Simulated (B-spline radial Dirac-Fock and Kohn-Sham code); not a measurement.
Photoabsorption cross section of Ac by shell

System: the free actinium atom, configuration [Rn] 6d1 7s2.

The run's input, task.json:

```json
{"items": [{
  "Z": 89,
  "q": 0,
  "cfg": [[1, 0, 2], [2, 0, 2], [2, 1, 6], [3, 0, 2], [3, 1, 6], [3, 2, 10], [4, 0, 2], [4, 1, 6], [4, 2, 10], [4, 3, 14], [5, 0, 2], [5, 1, 6], [5, 2, 10], [6, 0, 2], [6, 1, 6], [6, 2, 1], [7, 0, 2]],
  "A": 227,
  "rrms": 5.6697,
  "do": ["binding", "quiet", "photo", "scan"],
  "hv": [21.22, 40.81, 60, 80, 100, 150, 200, 300, 400, 600, 800, 1000, 1253.6, 1486.9, 2000, 2984.4, 4000, 5414.7, 6000, 8047.8, 9251.7, 12000, 15000, 17479.3, 22162.9, 30000, 40000, 59318.2, 80000, 100000, 150000, 200000]
}]}
```

Launch: `python xray_run.py task.json out`

Method: independent-particle photoionisation in a Dirac-Hartree-Slater potential with a Latter tail, all multipoles, thresholds from Dirac-Fock ΔSCF. Computed with an atomic code on a B-spline grid.

Computed thresholds (eV): K 106758.9, L1 19859.5, L2 19089.3, L3 15877.5, M1 5016.6, M2 4670.0, M3 3929.8, M4 3378.9, M5 3228.4, N1 1283.4, N2 1128.4, N3 937.2, N4 688.1, N5 652.6, N6 323.9, N7 315.3, O1 286.0, O2 225.5, O3 183.0, O4 91.63, O5 85.42, P1 48.07, P2 29.22, P3 22.20, P4 4.39, P5 4.20, Q1 4.93.

```tsv
photon energy (eV)	total (b)	K (%)	L (%)	M (%)	N (%)	O (%)	P (%)	Q (%)	tabulated (b)
21.22	3.245e+06	–	–	–	–	–	95.9	4.1	–
40.81	6.527e+06	–	–	–	–	–	99.4	0.6	–
60	2.062e+06	–	–	–	–	–	99.2	0.8	–
80	898400	–	–	–	–	–	98.8	1.2	–
100	1.071e+07	–	–	–	–	95.2	4.7	0.1	–
150	1.845e+06	–	–	–	–	88.0	11.6	0.4	–
200	932300	–	–	–	–	85.2	14.3	0.5	–
300	625100	–	–	–	–	87.4	12.1	0.4	–
400	2.849e+06	–	–	–	82.1	16.0	1.8	0.1	–
600	4.158e+06	–	–	–	90.9	8.3	0.8	0.0	–
800	3.296e+06	–	–	–	91.4	7.9	0.6	0.0	–
1000	2.435e+06	–	–	–	91.2	8.1	0.6	0.0	2.434e+06
1253.6	1.626e+06	–	–	–	90.3	9.0	0.7	0.0	–
1486.9	1.187e+06	–	–	–	89.7	9.5	0.7	0.0	1.177e+06
2000	641800	–	–	–	88.3	10.8	0.8	0.0	634600
2984.4	264500	–	–	–	86.4	12.5	1.0	0.0	262100
4000	533900	–	–	74.7	21.5	3.5	0.3	0.0	533900
5414.7	280700	–	–	76.6	19.6	3.4	0.3	0.0	278500
6000	218300	–	–	76.6	19.5	3.5	0.4	0.0	216800
8047.8	105100	–	–	76.3	19.5	3.7	0.4	0.0	104500
9251.7	73920	–	–	76.2	19.5	3.8	0.4	0.0	73400
12000	38040	–	–	76.0	19.5	4.0	0.5	0.0	37700
15000	21310	–	–	75.9	19.5	4.1	0.5	0.0	21230
17479.3	34270	–	58.3	31.6	8.1	1.7	0.2	0.0	34190
22162.9	29940	–	74.3	19.4	5.0	1.1	0.2	0.0	29960
30000	13730	–	74.9	18.9	4.9	1.1	0.2	0.0	13760
40000	6440	–	75.3	18.6	4.8	1.1	0.2	0.0	6450
59318.2	2246	–	75.5	18.4	4.8	1.1	0.2	0.0	2248
80000	999.6	–	75.6	18.3	4.8	1.1	0.2	0.0	1001
100000	544.9	–	75.6	18.2	4.8	1.1	0.2	0.0	545.5
150000	828.8	78.2	16.5	4.0	1.0	0.2	0.0	0.0	836.9
200000	393.3	78.8	16.0	3.8	1.0	0.2	0.0	0.0	396.9
```

Tabulated values: Elam, Ravel and Sieber (2002) photoabsorption table (xraylib 4.2).

Q: With what power of the photon energy does the total fall between 150000 and 200000 eV?

A: As E^-2.59. The non-relativistic Born limit for an s electron far above threshold is E^-3.5; near threshold and at relativistic energies the fall is slower.
